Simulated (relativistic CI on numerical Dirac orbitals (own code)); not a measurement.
**Forbidden lines of Fl40+**

These numbers are calculated, not measured: Dirac-Coulomb-Breit CI, KLI orbitals optimised for each configuration, a model potential for QED, unscaled Slater integrals (own radial code, finite nucleus).

Configuration list (outside the closed core [Kr] 4d10 4f14): 5s²5p⁶5d⁶, 5s²5p⁶5d⁵5f, 5s²5p⁵5d⁷, 5s²5p⁶5d⁵5g, 5s²5p⁶5d⁵6s, 5s²5p⁵5d⁶5f, 5s5p⁶5d⁷, 5s²5p⁶5d⁴5f6s, 5s²5p⁶5d⁵6p, 5s²5p⁵5d⁶5g, 5s5p⁶5d⁶5f, 5s²5p⁶5d⁴6s6p, 5s²5p⁶5d⁵7s, 5s²5p⁶5d⁵8s, 5s²5p⁶5d⁴6s², 5s²5p⁶5d³5f6s², 5s²5p⁶5d³5g6s², 5s²5p⁵5d⁴5f6s², 5p⁶5d⁸, 5p⁵5d⁹, 5p⁵5d⁸5f. Double excitations out of closed p, d and f shells are left out; levels of such configurations are missing from the list, as are those of other unlisted configurations, and high levels can miss mixing partners. These lack a partner that the ground configuration has and come out too high: 5s²5p⁵5d⁶5g.

```tsv
λ vac (nm)	Lower	Upper	Type	A (s⁻¹)	log gf
24.972	5s²5p⁶5d⁶ ⁵D3 [19]	5s²5p⁶5d⁶ ³F3 [33]	M1	6.38e+05	-4.38
25.866	5s²5p⁶5d⁶ ³H4 [18]	5s²5p⁶5d⁶ ¹G4 [31]	M1	9.66e+05	-4.06
26.308	5s²5p⁶5d⁶ ³G5 [7]	5s²5p⁶5d⁶ ¹G4 [24]	M1	4.58e+05	-4.37
26.457	5s²5p⁶5d⁶ ³F4 [1]	5s²5p⁶5d⁶ ³D3 [10]	M1	2.20e+05	-4.79
26.732	5s²5p⁶5d⁶ ³H5 [20]	5s²5p⁶5d⁶ ¹G4 [31]	M1	5.84e+05	-4.25
27.143	5s²5p⁶5d⁶ ⁵D2 [16]	5s²5p⁶5d⁶ ³P1 [30]	M1	2.19e+06	-4.14
27.143	5s²5p⁶5d⁶ ⁵D3 [4]	5s²5p⁶5d⁶ ⁵D3 [19]	M1	5.32e+05	-4.39
27.280	5s²5p⁶5d⁶ ⁵D4 [5]	5s²5p⁶5d⁶ ⁵D3 [19]	M1	4.61e+05	-4.44
27.725	5s²5p⁶5d⁶ ⁵D4 [5]	5s²5p⁶5d⁶ ³H4 [18]	M1	1.09e+06	-3.95
27.863	5s²5p⁶5d⁶ ³H6 [8]	5s²5p⁶5d⁶ ¹I6 [21]	M1	3.33e+05	-4.30
28.399	5s²5p⁶5d⁶ ³F4 [1]	5s²5p⁶5d⁶ ³G5 [7]	M1	1.68e+05	-4.65
28.511	5s²5p⁶5d⁶ ³P2 [2]	5s²5p⁶5d⁶ ³F2 [9]	M1	4.80e+05	-4.53
28.611	5s²5p⁶5d⁶ ³G5 [7]	5s²5p⁶5d⁶ ³H5 [20]	M1	2.22e+05	-4.52
28.718	5s²5p⁶5d⁶ ³H6 [8]	5s²5p⁶5d⁶ ³H5 [20]	M1	4.36e+05	-4.23
28.978	5s²5p⁶5d⁶ ⁵D3 [4]	5s²5p⁶5d⁶ ⁵D2 [16]	M1	1.31e+06	-4.08
30.358	5s²5p⁶5d⁶ ⁵D1 [6]	5s²5p⁶5d⁶ ⁵D2 [16]	M1	4.08e+05	-4.55
30.446	5s²5p⁶5d⁶ ³F4 [1]	5s²5p⁶5d⁶ ⁵D4 [5]	M1	7.56e+05	-4.02
30.618	5s²5p⁶5d⁶ ³F4 [1]	5s²5p⁶5d⁶ ⁵D3 [4]	M1	6.20e+05	-4.21
31.305	5s²5p⁶5d⁶ ³P2 [2]	5s²5p⁶5d⁶ ⁵D1 [6]	M1	8.84e+05	-4.41
32.921	5s²5p⁶5d⁶ ³P2 [2]	5s²5p⁶5d⁶ ⁵D3 [4]	M1	2.38e+05	-4.57
```

Terms are leading LS components. Brackets give the number of a level in order of energy, since labels repeat. The list gives strong lines, with weight on those to low levels, among the lowest 400 of 10539 levels, so that lines to higher ones, which can be the strongest, are missing. Levels whose partners in the same complex of configurations lie outside the list can be far off, and so can their lines. Rates are taken at the computed energies, electric ones in the length gauge.

At this charge energies of transitions that change n are usually good to better than 1 %, and those within a shell (Δn = 0) to a few per cent. Terms inside the open d or f shell come out 10 to 20 % too wide with unscaled integrals.

LS names give the leading component of a level, which can be under half, so a name can repeat, a term be missing and a line seem to break the LS rules.

Run time: the run behind this took 24 s of wall time on one thread of Intel Xeon Platinum 8259CL (Skylake/Cascade Lake). The host was shared, so the time is rough.
